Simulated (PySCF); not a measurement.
A PySCF script (with the pyscf-properties extension) for the NMR shieldings of `[SiH2]1[Si@@H](N(C)C)CCC1`, C$_{5}$H$_{15}$NSi$_{2}$, on a GFN2-xTB geometry:

```python
import basis_set_exchange as bse
import numpy as np
from pyscf import gto, dft
from pyscf.prop import nmr

atoms = """
C    -2.359522   -1.198790    0.556958
N    -1.636896   -0.226833   -0.224968
C    -2.478058    0.419046   -1.198277
Si   -0.276813    0.612210    0.424034
C     0.909145   -0.638356    1.246865
C     2.334973   -0.143163    1.009989
C     2.608548    0.108291   -0.474669
Si    1.248089    1.254131   -1.178737
H    -1.679570   -1.689452    1.247266
H    -3.171031   -0.738170    1.133650
H    -2.798776   -1.951913   -0.103634
H    -2.936015   -0.330870   -1.849369
H    -1.880044    1.095364   -1.804495
H    -3.283449    0.995523   -0.725435
H    -0.632676    1.626050    1.451136
H     0.797846   -1.627600    0.799015
H     0.739913   -0.752095    2.317499
H     2.482394    0.788588    1.564346
H     3.054642   -0.869581    1.402698
H     3.612092    0.516356   -0.597398
H     2.595244   -0.848057   -1.001512
H     1.701390    2.650365   -1.105237
H     1.043822    0.975940   -2.606708
"""
names = dict.fromkeys(["C", "N", "Si", "H"], "pcSseg-1")
basis = {el: gto.basis.parse(bse.get_basis(n, elements=[el], fmt="nwchem")) for el, n in names.items()}
mol = gto.M(atom=atoms, basis=basis, charge=0, verbose=0)
mf = dft.RKS(mol, xc="PBE0")
mf.grids.level = 2
mf.grids.alignment = dft.numint.BLKSIZE   # the property module wants whole blocks of grid points
mf.conv_tol = 1e-9
mf.kernel()

calc = nmr.RKS(mf)   # GIAO
C = mf.mo_coeff
Co = C[:, mf.mo_occ > 0]
resp = mf.gen_response(singlet=True, hermi=2)
def vind(x):   # induced exchange potential for any number of trial vectors
    d = np.einsum("pi,xij,qj->xpq", C, 2 * x.reshape(-1, C.shape[1], Co.shape[1]), Co, optimize=True)
    return np.einsum("xpq,pi,qj->xij", resp(d - d.transpose(0, 2, 1)), C, Co, optimize=True).ravel()
mo1, _ = nmr.rhf.solve_mo1(calc, with_cphf=vind)
sigma = calc.kernel(mo1)
for i, s in enumerate(sigma):   # ppm
    print("%2d %-2s %9.2f" % (i, mol.atom_pure_symbol(i), np.trace(s) / 3))
```

Q: What are the results?

A: 
```
 0 C     145.31
 1 N     251.30
 2 C     142.10
 3 Si    357.45
 4 C     166.40
 5 C     160.50
 6 C     173.42
 7 Si    429.25
 8 H      28.98
 9 H      29.38
10 H      29.28
11 H      29.14
12 H      28.96
13 H      29.20
14 H      26.56
15 H      31.07
16 H      30.11
17 H      30.64
18 H      29.29
19 H      30.28
20 H      30.93
21 H      28.22
22 H      27.94
```

These numbers come from an equivalent density-fitted implementation of the same equations, which agrees with the script to about 0.01 ppm for H and up to a few tenths of a ppm for heavy atoms, so last digits may differ.

Q: Turn these shieldings into chemical shifts. Shifts are taken against calculated references (same method and geometry level): 13C (σ = 186.93 ppm), 29Si (σ = 349.16 ppm), 1H (σ = 31.72 ppm) vs TMS; 15N (σ = 267.73 ppm) against NH3.

A: Averaging equivalent atoms: C 0/2: 43.2; C 5: 26.4; C 4: 20.5; C 6: 13.5; N 1: 16.4; Si 3: -8.3; Si 7: -80.1; H 14: 5.16; H 22: 3.78; H 21: 3.50; H 8/9/10/11/12/13: 2.56; H 18: 2.42; H 16: 1.61; H 19: 1.44; H 17: 1.08; H 20: 0.79; H 15: 0.65 ppm. Experimental scales use liquid or dissolved standards, which lie at an offset from isolated NH3 (liquid NH3: subtract about 20 ppm).

Size and cost of the density-fitted run: 225 basis functions, 100 s wall time on 1 thread of an Arm Neoverse N1, shared host; peak memory 1 GiB.
